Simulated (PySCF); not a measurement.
**`C/C(=C/CC1CC1)C(Cl)Cl`: 4 charge schemes on one density**

C₈H₁₂Cl₂.
SMILES with atom numbers: `[CH3:1]/[C:2](=[CH:3]/[CH2:4][CH:5]1[CH2:6][CH2:7]1)[CH:8]([Cl:9])[Cl:10]` (hydrogens: H11, H12, H13 on C1; H14 on C3; H15, H16 on C4; H17 on C5; H18, H19 on C6; H20, H21 on C7; H22 on C8)

Cartesian coordinates in Å at the GFN2-xTB level; atoms count from 1:
```xyz
22
C8H12Cl2 angstrom
C     -2.898    0.050   -0.717
C     -1.597    0.244    0.001
C     -0.576    0.896   -0.552
C      0.795    1.137   -0.004
C      1.788    0.208   -0.680
C      3.057   -0.170    0.023
C      1.970   -1.185   -0.163
C     -1.526   -0.361    1.364
Cl    -1.657   -2.144    1.261
Cl    -2.835    0.248    2.417
H     -3.718    0.462   -0.131
H     -2.878    0.538   -1.686
H     -3.092   -1.012   -0.860
H     -0.717    1.275   -1.556
H      1.078    2.173   -0.211
H      0.838    0.989    1.074
H      1.841    0.342   -1.753
H      3.224    0.222    1.015
H      3.960   -0.267   -0.560
H      1.400   -1.489    0.702
H      2.126   -1.983   -0.872
H     -0.593   -0.153    1.885
```

Density: PBE0/pcSseg-1 (PySCF); schemes: Mulliken, IAO, Hirshfeld and ESP-fitted. Geometry: GFN2-xTB, one conformer, isolated molecule.

Q: Tabulate the Mulliken, IAO, Hirshfeld and ESP-fitted charges.

A: In e:

```
atom                      environment  Mulliken     IAO  Hirshfeld  ESP-fitted
  C1                   allylic carbon    -0.113  -0.428     -0.132      -0.562
  C2  fully substituted alkene carbon    -0.275  -0.008     -0.016      +0.278
  C3                 alkene CH carbon    -0.052  -0.130     -0.032      -0.221
  C4                   allylic carbon    -0.110  -0.258     -0.065      -0.245
  C5       three-membered-ring carbon    -0.297  -0.127     -0.037      -0.087
  C6       three-membered-ring carbon    -0.191  -0.297     -0.092      -0.363
  C7       three-membered-ring carbon    -0.190  -0.294     -0.093      -0.212
  C8                     CHCl2 carbon    -0.232  -0.089     +0.038      -0.580
 Cl9                   alkyl chlorine    -0.056  -0.082     -0.041      -0.009
Cl10                   alkyl chlorine    -0.056  -0.079     -0.048      -0.017
 H11                  methyl hydrogen    +0.139  +0.157     +0.032      +0.193
 H12                  methyl hydrogen    +0.111  +0.148     +0.048      +0.146
 H13                  methyl hydrogen    +0.137  +0.157     +0.034      +0.189
 H14                 vinylic hydrogen    +0.095  +0.145     +0.048      +0.166
 H15               methylene hydrogen    +0.141  +0.150     +0.047      +0.131
 H16               methylene hydrogen    +0.109  +0.128     +0.042      +0.138
 H17                 methine hydrogen    +0.122  +0.141     +0.044      +0.148
 H18               methylene hydrogen    +0.123  +0.144     +0.045      +0.153
 H19               methylene hydrogen    +0.129  +0.150     +0.047      +0.152
 H20               methylene hydrogen    +0.133  +0.143     +0.034      +0.102
 H21               methylene hydrogen    +0.130  +0.152     +0.048      +0.128
 H22                 methine hydrogen    +0.202  +0.176     +0.047      +0.372
```

Mean size of the charges over all atoms: ESP-fitted 0.209 e, IAO 0.163 e, Mulliken 0.143 e, Hirshfeld 0.050 e. Each set sums to the total charge, 0, to within 0.001 e. The Mulliken scheme gives each basis function's population to the atom it is centred on and halves the overlap population of two atoms between them.

Lowest charge. The schemes don't all agree: Mulliken C5 (-0.297); IAO C1 (-0.428); Hirshfeld C1 (-0.132); ESP-fitted C8 (-0.580).

Highest charge. The schemes don't all agree: Mulliken H22 (+0.202); IAO H22 (+0.176); Hirshfeld H12, H14 and H21 (+0.048); ESP-fitted H22 (+0.372).

Q: How many electrons does the ESP-fitted scheme count on C7?

A: Z − q = 6 − (-0.212) = 6.212.

Q: Sum the charges by element.

A: 
```json
{"element": "C", "atoms": "8", "Mulliken": "-1.459", "IAO": "-1.631", "Hirshfeld": "-0.429", "ESP-fitted": "-1.993"}
{"element": "Cl", "atoms": "2", "Mulliken": "-0.113", "IAO": "-0.161", "Hirshfeld": "-0.089", "ESP-fitted": "-0.026"}
{"element": "H", "atoms": "12", "Mulliken": "+1.571", "IAO": "+1.791", "Hirshfeld": "+0.516", "ESP-fitted": "+2.019"}
```

Run time: a run of the PBE0/pcSseg-1 NMR shielding calculation behind this (22 atoms in its input) took 72 s on one thread of Intel Xeon, with a peak memory of 1.1 GiB. The host was shared with other jobs.
